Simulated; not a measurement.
Problem. Am45+, configuration [Kr] 4d10 4f4. All-electron calculation, scalar-relativistic Kohn-Sham, PBE, spin-polarised, spherical densities, point nucleus; open shells are filled with parallel spins first (spin-orbit coupling, left out, can overturn this in heavy ions). Program: a radial shooting solver on a logarithmic mesh with Libxc functionals. Some entries of the table are withheld. Estimate them.

orbital,occ.,eigenvalue (eV),<r> (bohr)
1s down,1,-127635.1,0.01298
1s up,1,-127635.0,0.01298
2s up,1,-25754.60,0.05451
2s down,1,-25754.34,0.05451
2p up,3,-21476.67,0.05131
2p down,3,-21476.42,0.05131
3s up,1,-8010.862,0.1402
3s down,1,-8003.772,0.1401
3p up,3,-6829.286,0.1450
3p down,3,-6821.660,0.1448
3d up,5,-5870.571,0.1319
3d down,5,-5864.683,0.1318
4s up,1,-3356.411,(1)
4s down,1,-3346.605,(2)
4p up,3,(3),0.3091
4p down,3,(4),0.3094
4d up,5,(5),0.3112
4d down,5,(6),0.3117
4f up,4,-2213.484,0.2894
4f down,0,-2202.573,0.2901

Solution. 
(1) 4s up <r> (bohr): 0.2905
(2) 4s down <r> (bohr): 0.2908
(3) 4p up eigenvalue (eV): -2944.765
(4) 4p down eigenvalue (eV): -2935.829
(5) 4d up eigenvalue (eV): -2569.364
(6) 4d down eigenvalue (eV): -2560.399

Cost: the run behind this needed 0.26 s on one thread (processor not recorded).
